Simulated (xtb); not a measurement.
C2F4 (SMILES FC(F)=C(F)F), singlet, from a rough starting geometry.

xtb was given this input:
```
$ xtb mol.xyz --gfn 2 --opt vtight --json

# file mol.xyz
6

C     -0.07013230    -0.00419232     0.64507241
C      0.04352388    -0.01301361    -0.66408931
F      0.01558478     1.11990989     1.39993741
F      0.03649613    -1.12185037     1.40990540
F      0.02488360     1.09687366    -1.46478278
F     -0.01607807    -1.07051679    -1.39742819
```

Question: What total energy at the end of the optimisation does xtb 6.7.1 with GFN2-xTB give?

Answer: -23.1573 Eh

Question: Give the HOMO-LUMO gap at the level GFN2-xTB.

Answer: 4.98 eV

Question: What is the computed dipole moment (GFN2-xTB)?

Answer: 0.00 D
